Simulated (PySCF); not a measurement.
NMR data simulated for an unnamed compound:

¹H NMR (600 MHz, computed): δ 1.50 (s, 9H).

¹³C{¹H} NMR (computed): δ 87.7 (C), 30.1 (CH3).

Calculated, not measured (PySCF 2.14): PBE0-D3(BJ)/def2-TZVP geometry, shielding tensors at B97-2/pcSseg-2 (GIAO). No relativistic terms, equivalent nuclei averaged, isolated molecule, a single conformation.

Chemical shifts δ = σref − σ; TMS for ¹H, ¹³C, all at this level.

Which of these does the molecule contain: a tert-butyl group, an S-methyl group, a ketone, an ester?

Results:


- A tert-butyl group: yes (δC 30.1, 87.7; δH 1.50 (s)).
- An S-methyl group: no.
- A ketone: no.
- An ester: no.

The data belong to SMILES CC(C)(C)[N+](=O)[O-], C₄H₉NO₂; they needn't prove each group on their own.

Carbon signals by region: 1 at 50–100 ppm, 1 below 50 ppm.

Shifts are as computed. Against solution values, carbons near 30 ppm lie about +3 ppm off and those near 130 ppm about +7 ppm. Of 1211 compounds with measured shifts, 218 miss one by over three times the rms of a fit or turn the order of signals round; such compounds aren't used in these exercises.

The B97-2/pcSseg-2 NMR shielding run behind this (16 atoms in its input) needed 70 s on one thread of Arm Neoverse V1, with a peak memory of 1.6 GiB. The host was shared, so the time is rough.
